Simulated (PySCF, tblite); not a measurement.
Isomers of C6H8NO (doublet state), one GFN2-xTB conformer each. Single-point energies are computed at B3LYP/pcH-1 (PySCF, gas phase, no added dispersion term), electronic only. GFN2-xTB treats the open shell by occupation alone, and not every SCF solution was tested for stability.

| SMILES | GFN2-xTB relative energy (kJ/mol) |
| --- | --- |
| C#C[CH]C(=O)N(C)C | 0.0 |
| O=CNC12C[C](C1)C2 | 93.2 |

Conformers: `[CH:1]#[C:2][CH:3][C:4](=[O:5])[N:6]([CH3:7])[CH3:8]` (doublet state) with C2–C3–C4–O5 -153°, C3–C4–N6–C7 7°; `[O:1]=[CH:2][NH:3][C:4]12[CH2:5][C:6]([CH2:7]1)[CH2:8]2` (doublet state) with O1–C2–N3–C4 0°, C2–N3–C4–C5 -60°.

Q: What does B3LYP/pcH-1 give for the same structures?

A: 
```
           SMILES  B3LYP/pcH-1 E (Eh)  B3LYP/pcH-1 (kJ/mol)  GFN2-xTB (kJ/mol)  point group
C#C[CH]C(=O)N(C)C          -363.35229                   0.0                0.0           C1
O=CNC12C[C](C1)C2          -363.30184                 132.5               93.2            –
```

Both levels put the same isomer lowest. As drawn, the higher has a four-membered ring and an N–H bond, which the lower lacks.

Q: What happens when harmonic zero-point energies from GFN2-xTB frequencies are added?

A: 
```tsv
SMILES	ZPE (kJ/mol)	electronic (kJ/mol)	with ZPE (kJ/mol)
C#C[CH]C(=O)N(C)C	321.7	0.0	0.0
O=CNC12C[C](C1)C2	334.1	132.5	144.9
```

The zero-point energies span 12.4 kJ/mol. The order is unchanged.

Wall-clock times with 16 atoms in the input: PySCF (2 runs), 83 s to 3.2 min each. They ran on one thread of Arm Neoverse V2 or Intel Xeon at 2.5 GHz. Each time covers all that its run computed. The hosts were shared, so the times are rough.
